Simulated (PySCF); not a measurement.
Computed Raman spectrum (relative Raman activity) of a molecule C4H3NO. Geometry: B3LYP-D3(BJ)/def2-SVP. The values are those of a single conformer. These are PySCF with B3LYP-D3(BJ)/def2-SVP values and carry that method's errors. Frequencies are harmonic and unscaled.

ν (cm⁻¹): 615 (vw), 923 (vw), 1051 (vw), 1106 (vw), 1217 (vw), 1316 (w), 1451 (w), 1666 (m), 2370 (vs), 3068 (vs), 3136 (s), 3294 (m) (against the strongest line: vs over 80 %, s over 45 %, m over 15 %, w over 4 %, vw less)

Q: Identify the compound among the candidates.
(A) C#C/C=N/C=O
(B) C#C[C@@H]1N=CO1
(C) O=C1C=CN=C1
(D) N#CC1=CCO1

A: D, N#CC1=CCO1
